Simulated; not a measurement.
# Relative stability

Two relaxed structures of C$_{2}$H$_{5}$OSi (charge +1), singlet (PBE0-D4/def2-TZVP; forces vanish, vibrations not checked).

A:

```
9
angstrom
C 0.5625 1.9104 -0.5591
O -0.0476 0.8963 -0.1896
C -0.9497 -1.6673 0.5949
Si 0.3806 -0.7678 0.0832
H 1.6288 1.8762 -0.8001
H -0.0045 2.8391 -0.6348
H 1.8079 -0.9370 -0.2118
H -1.9283 -1.2178 0.7223
H -0.8634 -2.7264 0.8122
```

B:

C1  (-0.332, 0.726, -0.037)
O2  (0.638, 1.824, -0.407)
C3  (0.331, -0.461, 0.040)
Si4  (-0.903, -1.607, 0.558)
H5  (1.496, 1.666, -0.850)
H6  (0.192, 2.636, -0.692)
H7  (1.383, -0.689, -0.138)
H8  (-2.284, -1.151, 0.759)
H9  (-0.586, -3.027, 0.802)
(Å)

Computed with an electronic-structure code (basis: def2-TZVPP); correlated methods freeze the cores. B3LYP uses VWN-RPA correlation.

Q: Which structure is lower at CCSD(T), and by how much? (To be estimated.)

A: Computed: A, by 49.17 kcal/mol (electronic energy, against the other). By their contacts, A is C₂H₅OSi ([CH2][O][SiH][CH2]), total charge +1 and B is C₂H₅OSi ([OH2][C][CH][SiH2]), total charge +1.

All methods give the same order:

```
   method  E(B) − E(A) (kcal/mol)
   PBE-D4                   51.00
r2SCAN-D4                   51.52
  PBE0-D4                   48.04
 B3LYP-D4                   50.57
  wB97M-V                   44.67
       HF                   45.77
      MP2                   47.67
     CCSD                   48.36
  CCSD(T)                   49.17
```

T1 diagnostic: at most 0.023. The restricted Hartree–Fock reference is unstable towards an unrestricted one at one or more of these structures.

Labels in which every atom is bracketed show which atoms are joined, not bond orders.

For scale, one of the runs: CCSD(T)/def2-TZVPP, 205 basis functions, launched by `dft run in.yaml --threads 2 --pin off --events-out ev --progress --plain --max-ram 4352MiB`. The run took 43 s on 2 CPU threads of an Intel Xeon (shared host), with 2.8 GiB of host memory at its peak.
